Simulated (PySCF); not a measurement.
Members of one family of related compounds. Level of theory: TDDFT wB97X-D/def2-SVPD, vertical, gas phase, core orbitals frozen in the response in PySCF. Geometries: GFN2-xTB; one conformer of each isolated species. Triplets are in the Tamm–Dancoff approximation. 'Strongest' means the level of largest summed f among the lowest 8 singlets; it needn't be the same kind of state in each.

**Question.** Rank by computed energy of the strongest computed level, highest first.
A. `CS[C@H]1C[SiH2]1`
B. `CO[C@]1(C=O)C[SiH2]1`
C. `CO[C@@H]1C[Si@H]1C`
D. `CO[C@H]1OC[SiH2]1`
E. `CO[SiH2][C@H]1C[SiH2]1`
F. `CO[C@H]1[SiH2]CS1`

**Answer.** F (7.18 eV), D (6.96 eV), A (6.68 eV), E (6.35 eV), C (6.08 eV), B (5.39 eV).

```tsv
SMILES	strongest (eV)	α (au)	HOMO (eV)	S1 (eV)	first f ≥ 0.01 (nm)	S1 mainly
CO[C@H]1[SiH2]CS1	7.18	85.2	-8.45	4.86	212	H→L (88%)
CO[C@H]1OC[SiH2]1	6.96	70.0	-9.60	6.61	178	H→L (72%)
CS[C@H]1C[SiH2]1	6.68	85.1	-7.80	5.19	239	H→L+1 (63%)
CO[SiH2][C@H]1C[SiH2]1	6.35	92.5	-8.65	6.29	197	H→L (38%)
CO[C@@H]1C[Si@H]1C	6.08	80.7	-7.99	6.08	204	H→L+1 (50%)
CO[C@]1(C=O)C[SiH2]1	5.39	82.9	-8.65	4.28	290	H→L (45%)
```

H and L stand for HOMO and LUMO.

Timing: 6 timed runs behind this (TDDFT wB97X-D/def2-SVPD; inputs of 13 to 16 atoms) needed 71 s to 2.2 min of wall time each (median 92 s), on one thread of Arm Neoverse N1 or Intel Xeon at 2.5 GHz. The hosts were shared with other jobs, which can slow a run.
